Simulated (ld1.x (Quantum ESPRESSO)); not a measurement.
Np (Z = 93): RRKJ pseudisation with PBE, scalar-relativistic reference atom.

Input for ld1.x (Quantum ESPRESSO) 7.5:

```
&input
   title='Np', zed=93., rel=1, dft='PBE', iswitch=3,
   config='[Rn] 5f4 6d1 7s2 7p0',
   nld=4, rlderiv=3.05, eminld=-6.0, emaxld=5.0, deld=0.02
 /
 &inputp
   pseudotype=2, tm=.false., lloc=0,
   nlcc=.false.,
   file_pseudopw='Np.UPF', file_wfcaegen='ae.wfc', file_wfcncgen='nc.wfc', file_beta='beta', file_chi='chi'
 /
4
6P  2  1   6.00   0.00  2.35  2.35  0.0
6D  3  2   1.00   0.00  2.80  2.80  0.0
5F  4  3   4.00   0.00  1.75  1.75  0.0
6S  1  0   2.00   0.00  2.40  2.40  0.0
 &test
   configts(1)='5f4 6s2 6p6 6d1 7s2 7p0'
 /
```

Command:

```bash
ld1.x < Np.in > Np.out
```

Output (shortened: banner, matrices, multipoles, cross overlaps and the repeated all-electron block are left out):

```
Program LD1 v.7.5
     --------------------------- All-electron run ----------------------------

     Np
     scalar relativistic calculation

     atomic number is 93.00
     dft =PBE   lsd =0 sic =0 latt =0  beta=0.20 tr2=1.0E-14
     Exchange-correlation= PBE
                           (   1   4   3   4   0   0   0)
     mesh =1293 r(mesh) = 101.23054 a.u. xmin = -7.00 dx = 0.01250
     1 Ry =  13.60569312 eV, c = 137.03599908

     n l     nl                  e(Ry)          e(Ha)          e(eV)
     1 0     1S 1( 2.00)     -8763.2588     -4381.6294   -119230.2104
     2 0     2S 1( 2.00)     -1645.3443      -822.6721    -22386.0492
     2 1     2P 1( 6.00)     -1360.5924      -680.2962    -18511.8033
     3 0     3S 1( 2.00)      -416.9706      -208.4853     -5673.1740
     3 1     3P 1( 6.00)      -338.1886      -169.0943     -4601.2907
     4 0     4S 1( 2.00)      -107.0255       -53.5127     -1456.1559
     4 1     4P 1( 6.00)       -81.3194       -40.6597     -1106.4069
     3 2     3D 1(10.00)      -271.2722      -135.6361     -3690.8458
     5 0     5S 1( 2.00)       -23.9605       -11.9803      -325.9997
     5 1     5P 1( 6.00)       -15.9759        -7.9879      -217.3626
     4 2     4D 1(10.00)       -55.9317       -27.9659      -760.9898
     6 0     6S 1( 2.00)        -3.6717        -1.8358       -49.9559
     5 2     5D 1(10.00)        -7.6921        -3.8461      -104.6570
     4 3     4F 1(14.00)       -29.1656       -14.5828      -396.8181
     6 1     6P 1( 6.00)        -1.7634        -0.8817       -23.9921
     5 3     5F 1( 4.00)        -0.3140        -0.1570        -4.2716
     6 2     6D 1( 1.00)        -0.1663        -0.0832        -2.2628
     7 0     7S 1( 2.00)        -0.3163        -0.1582        -4.3040
     7 1     7P 1( 0.00)        -0.0836        -0.0418        -1.1370

     final scf error:  3.7E-15 reached in  29 iterations

     Etot =  -57534.656645 Ry,  -28767.328322 Ha, -782798.882247 eV

     Ekin =   68082.823041 Ry,   34041.411520 Ha,  926313.997242 eV
     Encl = -146020.578574 Ry,  -73010.289287 Ha,-1986711.181723 eV
     Eh   =   21365.428002 Ry,   10682.714001 Ha,  290691.456838 eV
     Exc  =    -962.329114 Ry,    -481.164557 Ha,  -13093.154604 eV

     normalization and overlap integrals

     s(1S/1S) =  1.000000  <r> =   0.0134  <r2> =    0.0003  r(max) =   0.0080
     s(2S/2S) =  1.000000  <r> =   0.0563  <r2> =    0.0038  r(max) =   0.0476
     s(2P/2P) =  1.000000  <r> =   0.0527  <r2> =    0.0034  r(max) =   0.0410
     s(3S/3S) =  1.000000  <r> =   0.1454  <r2> =    0.0242  r(max) =   0.1343
     s(3P/3P) =  1.000000  <r> =   0.1500  <r2> =    0.0261  r(max) =   0.1377
     s(4S/4S) =  1.000000  <r> =   0.3145  <r2> =    0.1116  r(max) =   0.2989
     s(4P/4P) =  1.000000  <r> =   0.3394  <r2> =    0.1307  r(max) =   0.3222
     s(3D/3D) =  1.000000  <r> =   0.1365  <r2> =    0.0218  r(max) =   0.1127
     s(5S/5S) =  1.000000  <r> =   0.6526  <r2> =    0.4757  r(max) =   0.6172
     s(5P/5P) =  1.000000  <r> =   0.7355  <r2> =    0.6068  r(max) =   0.6907
     s(4D/4D) =  1.000000  <r> =   0.3520  <r2> =    0.1425  r(max) =   0.3222
     s(6S/6S) =  1.000000  <r> =   1.4359  <r2> =    2.3029  r(max) =   1.3230
     s(5D/5D) =  1.000000  <r> =   0.8615  <r2> =    0.8425  r(max) =   0.7826
     s(4F/4F) =  1.000000  <r> =   0.3473  <r2> =    0.1411  r(max) =   0.2808
     s(6P/6P) =  1.000000  <r> =   1.7809  <r2> =    3.5731  r(max) =   1.5760
     s(5F/5F) =  1.000000  <r> =   1.4110  <r2> =    2.5062  r(max) =   1.0176
     s(6D/6D) =  1.000000  <r> =   3.2514  <r2> =   12.7934  r(max) =   2.3511
     s(7S/7S) =  1.000000  <r> =   3.9993  <r2> =   18.1107  r(max) =   3.4209
     s(7P/7P) =  1.000000  <r> =   6.0804  <r2> =   42.5992  r(max) =   4.9155

     ------------------------ End of All-electron run ------------------------

     --------------------- Generating NC pseudopotential ---------------------

      Generating local pot.: lloc=0, matching radius rcloc =   2.4000

      Wfc   6P  rcut= 2.322  Estimated cut-off energy=       33.72 Ry
      This function has    0 nodes for 0 < r <    2.322

      Wfc   6D  rcut= 2.766  Estimated cut-off energy=       30.24 Ry
      This function has    0 nodes for 0 < r <    2.766

      Wfc   5F  rcut= 1.764  Estimated cut-off energy=       95.44 Ry
      This function has    0 nodes for 0 < r <    1.764

     ------------------- End of pseudopotential generation -------------------

     Computing logarithmic derivative in   3.03791
     Message from routine compute phi:
     negative determinant

      ld=  -0.801334 f2ae  1.130084 faenor  0.665986
     Message from routine compute phi:
     negative determinant

      ld=  -0.108001 f2ae -0.157888 faenor  0.471066
     Computing logarithmic derivative in   3.03791
     Computing the partial wave expansion
       no projector for channel:   0
     R is outside the sphere for l=    1 j= 0.00
     R is outside the sphere for l=    2 j= 0.00
     R is outside the sphere for l=    3 j= 0.00

     ---------------------- Testing the pseudopotential ----------------------

     Np
     scalar relativistic calculation

     atomic number is 93.00   valence charge is 15.00
     dft =PBE   lsd =0 sic =0 latt =0  beta=0.20 tr2=1.0E-14
     mesh =1293 r(mesh) = 101.23054 xmin = -7.00 dx = 0.01250

     n l     nl             e AE (Ry)        e PS (Ry)    De AE-PS (Ry)
     4 3     5F   1( 4.00)       -0.31396       -0.24490       -0.06906  !
     1 0     6S   1( 2.00)       -3.67169       -3.60389       -0.06780  !
     2 1     6P   1( 6.00)       -1.76339       -1.71124       -0.05215  !
     3 2     6D   1( 1.00)       -0.16632       -0.14123       -0.02508  !
     2 0     7S   1( 2.00)       -0.31634       -0.43376        0.11742  !
     3 1     7P   1( 0.00)       -0.08357       -0.08001       -0.00356

     eps = 1.1E-15  iter = 17

     Etot =  -57534.656645 Ry,  -28767.328322 Ha, -782798.882247 eV
     Etotps =  -123.120419 Ry,     -61.560209 Ha,   -1675.138636 eV

     Ekin =      58.453552 Ry,      29.226776 Ha,     795.301091 eV
     Encl =    -253.492848 Ry,    -126.746424 Ha,   -3448.945905 eV
     Ehrt =     107.869206 Ry,      53.934603 Ha,    1467.635318 eV
     Ecxc =     -13.995609 Ry,      -6.997804 Ha,    -190.419960 eV
     Epseu=     -21.954720 Ry,     -10.977360 Ha,    -298.709180 eV

     ---------------------- End of pseudopotential test ----------------------
```

Generation and configuration tests took about 10 s on one core of a shared server CPU.

Transferability test of the new file with ld1.x, input:

```
&input
   title='Np', zed=93., rel=1, dft='PBE', iswitch=2,
   config='[Rn] 5f4 6d1 7s2 7p0'
 /
 &test
   file_pseudo='Np.UPF', nconf=8,
   configts(1)='5f4 6s2 6p6 6d1 7s2 7p0',
   configts(2)='5f4 6s2 6p6 6d1 7s1 7p0',
   configts(3)='5f4 6s2 6p6 6d1 7s0 7p0',
   configts(4)='5f4 6s2 6p6 6d0 7s0 7p0',
   configts(5)='5f4 6s2 6p6 6d1 7s0 7p1',
   configts(6)='5f3 6s2 6p6 6d2 7s2 7p0',
   configts(7)='5f4 6s2 6p6 6d2 7s1 7p0',
   configts(8)='5f4 6s2 6p5 6d1 7s2 7p0'
 /
```

```bash
ld1.x < Np.test.in > Np.test.out
```

Pseudopotential blocks of its output, shortened (energy terms left out; the distinct warnings before each block abridged to one line each):

```
     Warning: convergence not achieved
     Warning: n=1, l=0 expected 0 nodes, found 1
     Warning: n=2, l=0 expected 1 nodes, found 0
     Warning: n=2, l=1 expected 0 nodes, found 1
     ---------------------- Testing the pseudopotential ----------------------

     n l     nl             e AE (Ry)        e PS (Ry)    De AE-PS (Ry)
     4 3     5F   1( 4.00)       -0.31396       -0.00394       -0.31002  !
     1 0     6S   1( 2.00)       -3.67169       -0.00000       -3.67169  !
     2 1     6P   1( 6.00)       -1.76339       -0.01828       -1.74511  !
     3 2     6D   1( 1.00)       -0.16632       -0.00566       -0.16066  !
     2 0     7S   1( 2.00)       -0.31634       -0.00002       -0.31632  !
     3 1     7P   1( 0.00)       -0.08357       -0.08357        0.00000

     eps = 1.0E+00  iter =201

     Etot =  -57534.656645 Ry,  -28767.328322 Ha, -782798.882248 eV
     Etotps =    -4.614716 Ry,      -2.307358 Ha,     -62.786406 eV

     ---------------------- End of pseudopotential test ----------------------

          ---------------------- Testing the pseudopotential ----------------------

     n l     nl             e AE (Ry)        e PS (Ry)    De AE-PS (Ry)
     4 3     5F   1( 4.00)       -0.76562       -1.04648        0.28086  !
     1 0     6S   1( 2.00)       -4.12581       -4.40917        0.28336  !
     2 1     6P   1( 6.00)       -2.21714       -2.49070        0.27356  !
     3 2     6D   1( 1.00)       -0.58028       -0.79330        0.21302  !
     2 0     7S   1( 1.00)       -0.69420       -0.38980       -0.30440  !
     3 1     7P   1( 0.00)       -0.39521       -0.21376       -0.18145  !

     eps = 5.5E-15  iter = 24

     Etot =  -57534.155638 Ry,  -28767.077819 Ha, -782792.065701 eV
     Etotps =  -121.824355 Ry,     -60.912178 Ha,   -1657.504789 eV
     dEtot_ae =       0.501007 Ry
     dEtot_ps =    -117.209639 Ry,   Delta E=     117.710646 Ry

     ---------------------- End of pseudopotential test ----------------------

          ---------------------- Testing the pseudopotential ----------------------

     n l     nl             e AE (Ry)        e PS (Ry)    De AE-PS (Ry)
     4 3     5F   1( 4.00)       -1.28664       -1.40260        0.11597  !
     1 0     6S   1( 2.00)       -4.65089       -4.76405        0.11316  !
     2 1     6P   1( 6.00)       -2.73816       -2.84050        0.10234  !
     3 2     6D   1( 1.00)       -1.05191       -1.12620        0.07429  !
     2 0     7S   1( 0.00)       -1.11490       -0.58489       -0.53001  !
     3 1     7P   1( 0.00)       -0.75201       -0.81742        0.06541  !

     eps = 4.9E-16  iter = 21

     Etot =  -57533.254965 Ry,  -28766.627482 Ha, -782779.811420 eV
     Etotps =  -121.328718 Ry,     -60.664359 Ha,   -1650.761307 eV
     dEtot_ae =       1.401680 Ry
     dEtot_ps =    -116.714002 Ry,   Delta E=     118.115682 Ry

     ---------------------- End of pseudopotential test ----------------------

          ---------------------- Testing the pseudopotential ----------------------

     n l     nl             e AE (Ry)        e PS (Ry)    De AE-PS (Ry)
     4 3     5F   1( 4.00)       -1.98956       -2.11478        0.12522  !
     1 0     6S   1( 2.00)       -5.36253       -5.48183        0.11930  !
     2 1     6P   1( 6.00)       -3.42899       -3.54115        0.11216  !
     3 2     6D   1( 0.00)       -1.65616       -1.74228        0.08612  !
     2 0     7S   1( 0.00)       -1.63326       -1.99353        0.36027  !
     3 1     7P   1( 0.00)       -1.18579       -1.27549        0.08970  !

     eps = 2.7E-15  iter = 21

     Etot =  -57531.906397 Ry,  -28765.953199 Ha, -782761.463220 eV
     Etotps =  -119.899281 Ry,     -59.949641 Ha,   -1631.312823 eV
     dEtot_ae =       2.750248 Ry
     dEtot_ps =    -115.284565 Ry,   Delta E=     118.034813 Ry

     ---------------------- End of pseudopotential test ----------------------

          ---------------------- Testing the pseudopotential ----------------------

     n l     nl             e AE (Ry)        e PS (Ry)    De AE-PS (Ry)
     4 3     5F   1( 4.00)       -0.86596       -0.95539        0.08943  !
     1 0     6S   1( 2.00)       -4.22900       -4.31543        0.08643  !
     2 1     6P   1( 6.00)       -2.31783       -2.39564        0.07782  !
     3 2     6D   1( 1.00)       -0.65753       -0.71170        0.05417  !
     2 0     7S   1( 0.00)       -0.75471       -0.32843       -0.42628  !
     3 1     7P   1( 1.00)       -0.44822       -0.49203        0.04381  !

     eps = 6.0E-15  iter = 21

     Etot =  -57533.852841 Ry,  -28766.926420 Ha, -782787.945938 eV
     Etotps =  -121.980938 Ry,     -60.990469 Ha,   -1659.635207 eV
     dEtot_ae =       0.803804 Ry
     dEtot_ps =    -117.366222 Ry,   Delta E=     118.170026 Ry

     ---------------------- End of pseudopotential test ----------------------

          BEWARE! Errors in PS-KS equations
     ---------------------- Testing the pseudopotential ----------------------

     n l     nl             e AE (Ry)        e PS (Ry)    De AE-PS (Ry)
     4 3     5F   1( 3.00)       -0.55002       -1.25732        0.70730  !
     1 0     6S   1( 2.00)       -3.88417       -4.61977        0.73560  !
     2 1     6P   1( 6.00)       -1.92139       -2.63183        0.71043  !
     3 2     6D   1( 2.00)       -0.22538       -0.84417        0.61879  !
     2 0     7S   1( 2.00)       -0.34369       -0.00000       -0.34369  !
     3 1     7P   1( 0.00)       -0.08892       -0.05748       -0.03144  !

     eps = 1.6E-15  iter = 98

     Etot =  -57534.418223 Ry,  -28767.209111 Ha, -782795.638348 eV
     Etotps =  -121.188459 Ry,     -60.594230 Ha,   -1648.852988 eV
     dEtot_ae =       0.238422 Ry
     dEtot_ps =    -116.573744 Ry,   Delta E=     116.812166 Ry

     ---------------------- End of pseudopotential test ----------------------

          Warning: convergence not achieved
     ---------------------- Testing the pseudopotential ----------------------

     n l     nl             e AE (Ry)        e PS (Ry)    De AE-PS (Ry)
     4 3     5F   1( 4.00)       -0.25552       -0.63033        0.37481  !
     1 0     6S   1( 2.00)       -3.60918       -3.98607        0.37689  !
     2 1     6P   1( 6.00)       -1.70671       -2.07287        0.36616  !
     3 2     6D   1( 2.00)       -0.13395       -0.43844        0.30448  !
     2 0     7S   1( 1.00)       -0.29351       -0.05891       -0.23461  !
     3 1     7P   1( 0.00)       -0.07573       -0.07566       -0.00008

     eps = 9.7E-06  iter =201

     Etot =  -57534.501773 Ry,  -28767.250886 Ha, -782796.775105 eV
     Etotps =  -122.250902 Ry,     -61.125451 Ha,   -1663.308262 eV
     dEtot_ae =       0.154872 Ry
     dEtot_ps =    -117.636187 Ry,   Delta E=     117.791059 Ry

     ---------------------- End of pseudopotential test ----------------------

          ---------------------- Testing the pseudopotential ----------------------

     n l     nl             e AE (Ry)        e PS (Ry)    De AE-PS (Ry)
     4 3     5F   1( 4.00)       -1.02522       -1.46106        0.43584  !
     1 0     6S   1( 2.00)       -4.38651       -4.82914        0.44263  !
     2 1     6P   1( 5.00)       -2.44050       -2.87444        0.43393  !
     3 2     6D   1( 1.00)       -0.71546       -1.06780        0.35234  !
     2 0     7S   1( 2.00)       -0.78248       -0.48150       -0.30097  !
     3 1     7P   1( 0.00)       -0.44428       -0.24902       -0.19526  !

     eps = 6.1E-15  iter = 28

     Etot =  -57532.567708 Ry,  -28766.283854 Ha, -782770.460811 eV
     Etotps =  -119.576659 Ry,     -59.788330 Ha,   -1626.923330 eV
     dEtot_ae =       2.088937 Ry
     dEtot_ps =    -114.961943 Ry,   Delta E=     117.050881 Ry

     ---------------------- End of pseudopotential test ----------------------
```
